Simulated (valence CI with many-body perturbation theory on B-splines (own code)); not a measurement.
Results of a calculation; reference values are marked as such.
## Mc⁵⁰⁺: what the settings do

Level of theory: valence CI with perturbative core correlation (CI+MBPT): five valence electrons over a frozen Dirac-Fock core [Kr] 4d10 4f14, a basis of 6 s, 6 p, 5 d, 3 f, 1 g functions for each j, with the one-electron correlation potential Σ1, the two-electron term Σ2, the three-electron term Σ3, Breit, model QED; selected CI, second order for the rest, scaled by the run's own slope (own B-spline code, finite nucleus).

The last digits are not significant, and no measured levels were compared; by estimate large intervals hold to a few tenths of a per cent, small ones and those within an open d or f shell to about a per cent. The list stops below the first excitations out of the core. The start configuration was taken from a lighter ion of the sequence.

The reference run has the lowest level (5s^2 5p1/2^2 5p3/2) J=3/2 and an ionisation energy of 2198.63 eV. Its largest variational space holds 10000 state functions.

Levels are named by their leading jj configuration (3d3/2^4 stands for four electrons in 3d with j = 3/2), which in mixed levels can hold well under half, so a name can repeat and another be missing.

Changed runs:
A. screening of Σ1 on → off
B. lowest core n in screening and Σ2 2 → 2
C. correlating orbitals by l 3 3 3 2 1 → 4 4 3 0 0
D. box radius (bohr) 2.928 → 0.43 (bad on purpose)

Excitation energies of the reference run in cm⁻¹, and shifts in cm⁻¹:

```tsv
Level	Reference	A	B	C
(5s^2 5p1/2^2 5d3/2) J=3/2	1452150	+240	0	+568
(5s^2 5p1/2^2 5d5/2) J=5/2	1928890	+425	0	+740
(5s^2 5p1/2 5p3/2^2) J=3/2	2560220	+1369	0	-318
(5s^2 5p1/2 5p3/2^2) J=5/2	2595810	+1365	0	+68
(5s^2 5p1/2 5p3/2^2) J=1/2	2648320	+1367	0	+301
Ionisation energy (eV)	2198.63	+0.19	0	-0.10
```

No effect on these energies: B.

Run D: It gave no result. The program said: "need at least one array to concatenate".

Run times: 5 timed runs behind this (1 unconverged or failed) lasted 42 to 87 s of wall time each (median 82 s), on one thread of Arm Neoverse V1. The hosts were shared, so the times are rough.
